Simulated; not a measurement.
Two isomers of C2H9BN2: A = `BNCCN`, B = `BN(C)CN`.

Isolated molecules relaxed with PBE0-D4/def2-TZVP; ΔE leaves out vibrations. CCSD(T)/CBS is the MP2 limit (def2-TZVPP, def2-QZVPP) plus CCSD(T) − MP2 in def2-TZVPP, frozen cores. Functionals use def2-TZVPP. B3LYP here is the variant with VWN-RPA as its local correlation; programs differ in this. Each species was taken in one conformer, which may not be the lowest.

**Question.** Which is lower in electronic energy at CCSD(T)/CBS, and by how much? (Estimate.)

**Answer.** The calculation gave: A, by 22.8 kJ/mol.

**Question.** Give E(B) − E(A) in kJ/mol with PBE-D4, MP2/def2-TZVPP, B3LYP, HF/def2-TZVPP, B3LYP-D4, B2PLYP, CCSD/def2-TZVPP. (Estimate.)

**Answer.** Computed: PBE-D4 18.8, MP2/def2-TZVPP 21.6, B3LYP 23.0, HF/def2-TZVPP 28.4, B3LYP-D4 20.8, B2PLYP 22.3, CCSD/def2-TZVPP 22.9. None reverses the order clearly.

Largest T1 diagnostic: 0.012.

In def2-TZVPP, CCSD(T) changes the Hartree–Fock value by −7.5 kJ/mol (the triples alone add −2.0 kJ/mol) and MP2 changes it by −6.8 kJ/mol.

Wall times of runs on species here (14 atoms): PBE-D4/def2-TZVPP single point (2 runs), 1.2 to 3 s each; CCSD(T)/def2-TZVPP single point (2 runs), 77 s to 4.2 min each. They ran on 4 threads of AMD EPYC 9R45 or Arm Neoverse V2. The hosts were shared, and the program was a development build.
